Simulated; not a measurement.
A set of 12 reactions (ligand exchange), with CCSD(T)/CBS values in kJ/mol:

| reaction | ΔE |
| --- | --- |
| `[F][Ta]([F])([Cl])([Cl])[Cl]` + H–F → `[F][Ta]([F])([F])([Cl])[Cl]` + HCl | -26.2 |
| `C[O][Zn][NH2]` + H–F → `C[O][Zn][F]` + NH₃ | -51.9 |
| `CB(C)S` + NH₃ → `CB(C)N` + H₂S | -38.5 |
| `OB[SiH]1C[SiH2]1` + H₂Se → `[SeH][SiH]1C[SiH2]1` + `BO` | -72.6 |
| `CC(F)[SiH2][SiH3]` + `O=CO` → `O=CO[SiH2][SiH3]` + `CCF` | -101.4 |
| `CNB(F)[SiH3]` + H–F → `CNB(F)F` + SiH₄ | -156.7 |
| `O[Si](O)(F)CF` + `O[SiH3]` → `O[Si](O)(F)O[SiH3]` + `CF` | -151.7 |
| `C=[CH][Al]([F])[F]` + H₂Se → `[F][Al]([F])[SeH]` + `C=C` | -105.0 |
| `C=C([SiH3])BN` + `O[SiH3]` → `NBO[SiH3]` + `C=C[SiH3]` | -100.3 |
| `BN([SiH3])[SiH2]Cl` + `CN[SiH2]F` → `BN(C)[SiH2]F` + `[SiH3]N[SiH2]Cl` | -16.1 |
| `[Cl][Sn][Br]` + H–F → `[F][Sn][Br]` + HCl | 30.9 |
| `CO[SiH](F)[Se]C` + CH₃OH → `CO[SiH](F)OC` + `C[SeH]` | -56.7 |

Gas-phase electronic energies from the program, PBE0-D4/def2-TZVP geometries. CBS: MP2 limit from def2 TZ/QZ plus the TZ coupled-cluster correction, frozen cores. This one scheme is used for every species. Functionals use def2-TZVPP. def2 core potentials past Kr. For Br, Se, Sn, Ta outer-core shells are correlated without core-valence functions, which leaves a few kJ/mol of doubt a bond. Scalar relativity is left out up to krypton. Each species was taken in one conformer, which may not be the lowest.

Problem. Give the mean, mean absolute and largest difference (level minus CCSD(T)/CBS, kJ/mol) for: PBE0-D4, ωB97X-V, ωB97M-V, r2SCAN, PBE0, HF/def2-TZVPP, SCS-MP2/def2-TZVPP, CCSD/def2-TZVPP, HF/def2-QZVPP, MP2/def2-QZVPP, SCS-MP2/def2-QZVPP, HF/CBS(def2), MP2/CBS(def2), CCSD/CBS(def2). (An estimate is asked.)

Solution. The calculation gave: 
```csv
level,mean,mean absolute,largest
PBE0-D4,4.2,4.4,10.1
ωB97X-V,-2.4,5.5,-15.8
ωB97M-V,-1.9,4.6,-11.2
r2SCAN,-1.3,4.4,-10.4
PBE0,2.5,3.6,11.3
HF/def2-TZVPP,-15.9,16.0,-43.4
SCS-MP2/def2-TZVPP,-3.3,4.1,-12.6
CCSD/def2-TZVPP,-3.4,4.6,-11.1
HF/def2-QZVPP,-17.2,17.3,-43.7
MP2/def2-QZVPP,0.4,3.7,8.9
SCS-MP2/def2-QZVPP,-3.3,3.4,-9.6
HF/CBS(def2),-17.3,17.5,-43.8
MP2/CBS(def2),1.2,4.5,11.7
CCSD/CBS(def2),-2.5,2.5,-5.3
```

The largest T1 diagnostic in the set is 0.018, for `[F][Ta]([F])([F])([Cl])[Cl]` (customary mark 0.02).

CCSD(T)/CBS is a level of theory with its own doubt, and the functionals carry their triple-zeta basis error, so these figures describe this set and don't rank the functionals.

Wall-clock times of runs on species here (2 to 14 atoms): PBE0-D4/def2-TZVPP single point (41 runs), 0.15 to 9.6 s each on 2 to 4 threads, plus one NVIDIA H100 GPU for 2 of the runs; wB97M-V/def2-TZVPP single point (41 runs), 0.55 to 32 s each on 2 to 4 threads, plus one NVIDIA H100 GPU for 2 of the runs; CCSD(T)/def2-TZVPP single point (39 runs), 0.25 s to 12 min each on 2 to 4 threads, plus one NVIDIA H100 GPU for 4 of the runs; PBE0-D4/def2-TZVP vibrational analysis (32 runs), 1.2 s to 4 min each on 2 to 4 threads. They ran on various AMD EPYC, Arm Neoverse and Intel Xeon processors (where recorded). Some hosts and some GPUs were shared, so the times are rough. The program was a development build.
